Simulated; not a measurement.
The numbers below are computed, except where a source is named.
Ionisation ladder of beryllium, from Be to Be3+. Each ion is in the ground configuration listed by NIST, and IE = E(next ion) - E(this ion), with E = 0 for the bare nucleus. Level of theory: non-relativistic Kohn-Sham, r2SCAN, spin-polarised, spherical densities, point nucleus; open shells are filled with parallel spins first; meta-GGA in the generalised Kohn-Sham scheme (a radial shooting solver on a logarithmic mesh with Libxc functionals).

\begin{tabular}{lrrrrrr}
species & configuration & IE, Delta-SCF (eV) & <r> HOMO (bohr) & IE, NIST (eV) & kind & error (eV) \\ \hline
Be & [He] 2s2 & 8.791 & 2.62 & 9.323 & exp. & -0.532 \\
Be+ & [He] 2s1 & 18.190 & 2.26 & 18.211 & exp. & -0.021 \\
Be2+ & [He] & 153.95 & 0.416 & 153.90 & theory & 0.0 \\
Be3+ & 1s1 & 217.70 & 0.376 & 217.72 & theory & 0.0 \\
\end{tabular}

Reference values: NIST Atomic Spectra Database (exp. = measured, semi-emp. = semi-empirical, theory = theoretical value adopted there). The ionisation energy per charge of the ion left behind rises most, in proportion, at Be2+ ([He]), from 9.095 to 51.315 eV.

Cost: 4 timed runs behind this took 0.04 to 5.3 s of wall time each, on one thread (processor not recorded).
